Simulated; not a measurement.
Sg8+, 98 electrons, occupied as [Rn] 5f12.

Method: scalar-relativistic Kohn-Sham, LDA (Slater exchange, Perdew-Wang correlation), spin-polarised, spherical densities, finite nucleus; open shells are filled with parallel spins first (spin-orbit coupling, left out, can overturn this in heavy ions); Fermi nuclear charge, rms radius 5.97 fm (estimated from 0.836 A^(1/3) + 0.57 fm); computed with a radial shooting solver on a logarithmic mesh with Libxc functionals.

Energy parts (hartree):
| part | energy |
|---|---|
| total | -40419.3384 |
| kinetic | 51188.4861 |
| electron-nucleus | -105251.5926 |
| Hartree | 14234.5351 |
| exchange-correlation | -590.7671 |

Orbitals (lengths in bohr, moments of r in powers of bohr):
| orbital | occ. | eigenvalue (hartree) | <1/r> |
|---|---|---|---|
| 1s up | 1 | -6089.426 | 163.0 |
| 1s down | 1 | -6089.426 | 163.0 |
| 2s up | 1 | -1210.611 | 38.53 |
| 2s down | 1 | -1210.610 | 38.53 |
| 2p up | 3 | -945.1125 | 29.09 |
| 2p down | 3 | -945.1114 | 29.09 |
| 3s up | 1 | -322.4061 | 13.92 |
| 3s down | 1 | -322.3903 | 13.92 |
| 3p up | 3 | -250.9181 | 11.34 |
| 3p down | 3 | -250.9012 | 11.34 |
| 3d up | 5 | -202.1630 | 10.31 |
| 3d down | 5 | -202.1489 | 10.31 |
| 4s up | 1 | -92.09940 | 6.107 |
| 4s down | 1 | -92.08779 | 6.107 |
| 4p up | 3 | -68.89396 | 5.113 |
| 4p down | 3 | -68.88316 | 5.113 |
| 4d up | 5 | -50.32706 | 4.596 |
| 4d down | 5 | -50.31511 | 4.596 |
| 4f up | 7 | -32.29271 | 4.251 |
| 4f down | 7 | -32.27635 | 4.251 |
| 5s up | 1 | -25.66805 | 2.873 |
| 5s down | 1 | -25.62428 | 2.876 |
| 5p up | 3 | -18.03420 | 2.400 |
| 5p down | 3 | -17.98211 | 2.401 |
| 5d up | 5 | -11.43071 | 2.040 |
| 5d down | 5 | -11.37529 | 2.041 |
| 5f up | 7 | -5.31644 | 1.590 |
| 5f down | 5 | -5.26402 | 1.588 |
| 6s up | 1 | -7.40447 | 1.295 |
| 6s down | 1 | -7.36444 | 1.292 |
| 6p up | 3 | -5.34520 | 1.042 |
| 6p down | 3 | -5.31747 | 1.039 |

The highest occupied level is 5f down at -143.24 eV. The electron density at the nucleus is 2.33e+07 e/bohr^3 (large components only). Summed over all electrons, <r^2> = 33.13 bohr^2, which gives a Langevin (diamagnetic) susceptibility term of -26.2 x 10^-6 cm^3/mol. For comparison, the ionisation energy in NIST's Atomic Spectra Database is 152 eV (theoretical). In exact Kohn-Sham theory the highest level is minus the ionisation energy, but local and semilocal functionals leave it too shallow, through self-interaction and a potential that decays too fast; potentials with the right tail come closer.

Time and hardware: the run behind this took 0.41 s of wall time on one thread (processor not recorded).
